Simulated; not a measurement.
Kinetic energies: the exact non-interacting value of the Kohn-Sham orbitals and orbital-free approximations, as 100 (|E| - |E exact|)/|E exact|, negative where the magnitude is too small. Species: Rb4+ [Ar] 3d10 4s2 4p3; In+ [Kr] 4d10 5s2; Fr [Rn] 7s1; Cs4+ [Kr] 4d10 5s2 5p3; Re [Xe] 4f14 5d5 6s2. Calculated with a radial shooting solver on a logarithmic mesh with Libxc functionals: non-relativistic Kohn-Sham, exchange-only B88, spin-polarised, spherical densities, point nucleus. Every spin shell is full or empty, so the densities are truly spherical. Functionals are evaluated on that one density, not self-consistently.

functional          Rb4+      In+       Fr     Cs4+       Re
exact (hartree)  2934.04  5740.02  22475.9  7550.25  15785.0
Thomas-Fermi       -5.83    -5.32    -4.48    -5.17    -4.75
TF + vW           +40.21   +36.51   +29.93   +35.14   +31.46
LC94               +0.04    +0.08    +0.04    +0.05    -0.02
APBEK              +0.12    +0.13    +0.06    +0.09    +0.01
Pearson            -1.06    -0.92    -0.80    -0.91    -0.89
LKT               +21.63   +19.34   +15.43   +18.50   +16.28
PG1               +17.09   +15.20   +12.02   +14.51   +12.69
Ernzerhof          -0.37    -0.39    -0.45    -0.43    -0.51

Timing: 5 timed runs behind this took 0.18 to 0.31 s of wall time each (median 0.22 s), on one thread (processor not recorded).
